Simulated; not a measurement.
The gradient vanishes at this geometry of BF4 (point group D4h).

```xyz
5

B      0.0000     0.0000     0.0000
F      1.4342     0.0000     0.0000
F      0.0000     1.4342     0.0000
F     -1.4342     0.0000     0.0000
F      0.0000    -1.4342     0.0000
```
Charge 0, spin multiplicity 2.

Task: A frequency calculation with PBE0-D3(BJ)/def2-TZVP, unrestricted follows. What does it show?

Result: Saddle of order 3, 521i, 521i, 229i cm⁻¹. Harmonic wavenumbers (cm⁻¹): 521i, 521i, 229i, 338, 528, 740, 763, 778, 778. The lowest imaginary mode moves mainly B1. Stepping along it and relaxing lowers the energy by 262.5 kJ/mol: it ends as a complex of BF3 + F (closest contact F2···F3 3.0 Å), and the point group is then C2v (first-order saddle, 103i cm⁻¹ (smaller imaginary values count as noise)). Further pushes lead 1.16 kJ/mol lower still, to a very flat minimum (lowest mode 8i cm⁻¹; its symmetry is not resolved) (complex of BF3 + F (closest contact F···F 2.6 Å), FB(F)F.[F]; Cs). The finite-difference Hessian keeps the D3 coordination weights fixed. Another start of this set ends 2.33 kJ/mol lower than the final point (BF3 + F, closest contact B···F 2.77 Å; Cs). At the final point <S²> = 0.75. At point 2, the end point: Which piece holds the spin is not read from the run. At the end point: Distances between the pieces and their soft modes are only loosely converged.
